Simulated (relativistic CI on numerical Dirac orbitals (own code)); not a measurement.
# Inner-shell lines of Tl⁶⁶⁺

These numbers are calculated, not measured: Dirac-Coulomb-Breit CI, separate exchange-only KLI orbitals for each configuration, QED by a radiative potential, valence Slater integrals scaled by 0.9 (own radial code, finite nucleus).

Configuration list (outside the closed core 1s2 2p6): 2s2 3s2 3p3, 2s 3s2 3p4, 2s 3s2 3p3 4p, 2s 3s 3p4 4p, 2s2 3s 3p4, 2s 3s 3p5. Levels of other configurations are missing.

The table holds the strongest lines. The upper levels have an inner-shell vacancy. Auger decay, open to those above the ionisation limit, is not computed, and radiative decays to configurations outside the model are missing too. Absolute energies can be off by a few tenths of a per cent, and at this charge the scaling can make term splittings too narrow, so close lines can change order. LS names give the leading component, which can be well under half, for lower levels too. Brackets number the levels in order of energy.

```tsv
E (eV)	Upper	Lower	A (s⁻¹)	gA (s⁻¹)
12617.5	2s 3s2 3p4 4P_5/2 [14]	2s2 3s2 3p3 2D°_5/2 [3]	3.97e+14	2.38e+15
12625.4	2s 3s2 3p4 2S_1/2 [16]	2s2 3s2 3p3 2P°_1/2 [4]	8.78e+14	1.76e+15
12625.4	2s 3s2 3p4 2P_3/2 [15]	2s2 3s2 3p3 2D°_5/2 [3]	7.22e+14	2.89e+15
12626.0	2s 3s2 3p4 2D_5/2 [19]	2s2 3s2 3p3 2P°_3/2 [8]	5.79e+14	3.47e+15
12629.7	2s 3s2 3p4 4P_5/2 [14]	2s2 3s2 3p3 4S°_3/2 [2]	4.63e+14	2.78e+15
13154.8	2s 3s 3p5 2P°_3/2 [22]	2s2 3s 3p4 2S_1/2 [6]	3.43e+14	1.37e+15
13166.6	2s 3s2 3p4 4P_5/2 [14]	2s2 3s2 3p3 2P°_3/2 [1]	1.88e+14	1.13e+15
13172.0	2s 3s2 3p4 2D_3/2 [20]	2s2 3s2 3p3 2P°_1/2 [4]	3.51e+14	1.40e+15
13174.6	2s 3s2 3p4 2P_3/2 [15]	2s2 3s2 3p3 2P°_3/2 [1]	1.06e+15	4.26e+15
13175.4	2s 3s 3p5 4P°_5/2 [21]	2s2 3s 3p4 4P_5/2 [5]	5.35e+14	3.21e+15
13183.3	2s 3s2 3p4 2D_5/2 [19]	2s2 3s2 3p3 2D°_5/2 [3]	5.19e+14	3.12e+15
13185.5	2s 3s2 3p4 4P_3/2 [17]	2s2 3s2 3p3 4S°_3/2 [2]	4.35e+14	1.74e+15
13188.9	2s 3s2 3p4 2D_3/2 [20]	2s2 3s2 3p3 2D°_5/2 [3]	7.31e+14	2.92e+15
13190.0	2s 3s 3p5 4P°_3/2 [27]	2s2 3s 3p4 2D_5/2 [10]	8.13e+14	3.25e+15
13191.5	2s 3s2 3p4 2S_1/2 [16]	2s2 3s2 3p3 2P°_3/2 [1]	5.42e+14	1.08e+15
13191.9	2s 3s2 3p4 2P_1/2 [18]	2s2 3s2 3p3 4S°_3/2 [2]	8.83e+14	1.77e+15
13195.3	2s 3s 3p5 2P°_3/2 [22]	2s2 3s 3p4 4P_5/2 [5]	7.91e+14	3.16e+15
16395.6	2s 3s 3p4 4p 4D°_7/2 [52]	2s2 3s 3p4 4P_5/2 [5]	2.05e+14	1.64e+15
16398.3	2s 3s 3p4 4p 4P°_3/2 [60]	2s2 3s 3p4 2S_1/2 [6]	2.07e+14	8.29e+14
16410.2	2s 3s2 3p3 4p 2D_5/2 [30]	2s2 3s2 3p3 2P°_3/2 [1]	2.16e+14	1.30e+15
16415.9	2s 3s 3p4 4p 4P°_3/2 [53]	2s2 3s 3p4 4P_5/2 [5]	1.91e+14	7.64e+14
16419.5	2s 3s2 3p3 4p 2F_7/2 [44]	2s2 3s2 3p3 2D°_5/2 [3]	2.16e+14	1.73e+15
16422.0	2s 3s2 3p3 4p 4D_3/2 [48]	2s2 3s2 3p3 2P°_1/2 [4]	2.19e+14	8.77e+14
16422.3	2s 3s2 3p3 4p 4P_5/2 [41]	2s2 3s2 3p3 4S°_3/2 [2]	1.74e+14	1.05e+15
16614.4	2s 3s 3p4 4p 4D°_7/2 [82]	2s2 3s 3p4 4P_5/2 [5]	1.02e+14	8.14e+14
16621.6	2s 3s 3p4 4p 4S°_3/2 [83]	2s2 3s 3p4 4P_5/2 [5]	2.15e+14	8.61e+14
16624.0	2s 3s 3p4 4p 2P°_3/2 [90]	2s2 3s 3p4 2S_1/2 [6]	1.97e+14	7.86e+14
16628.6	2s 3s 3p4 4p 4P°_5/2 [84]	2s2 3s 3p4 4P_5/2 [5]	2.88e+14	1.73e+15
16636.3	2s 3s 3p4 4p 4D°_7/2 [85]	2s2 3s 3p4 4P_5/2 [5]	1.82e+14	1.46e+15
16636.7	2s 3s2 3p3 4p 2D_5/2 [36]	2s2 3s2 3p3 2P°_3/2 [1]	3.13e+14	1.88e+15
16646.9	2s 3s2 3p3 4p 2D_5/2 [67]	2s2 3s2 3p3 2D°_5/2 [3]	2.47e+14	1.48e+15
16647.2	2s 3s2 3p3 4p 2P_3/2 [38]	2s2 3s2 3p3 2P°_3/2 [1]	2.04e+14	8.15e+14
16647.6	2s 3s2 3p3 4p 4P_3/2 [59]	2s2 3s2 3p3 4S°_3/2 [2]	2.74e+14	1.09e+15
16648.1	2s 3s2 3p3 4p 4P_5/2 [61]	2s2 3s2 3p3 4S°_3/2 [2]	2.08e+14	1.25e+15
16648.5	2s 3s2 3p3 4p 2F_7/2 [69]	2s2 3s2 3p3 2D°_5/2 [3]	2.28e+14	1.82e+15
```

The run behind this took 0.55 s of wall time on one thread (processor not recorded).
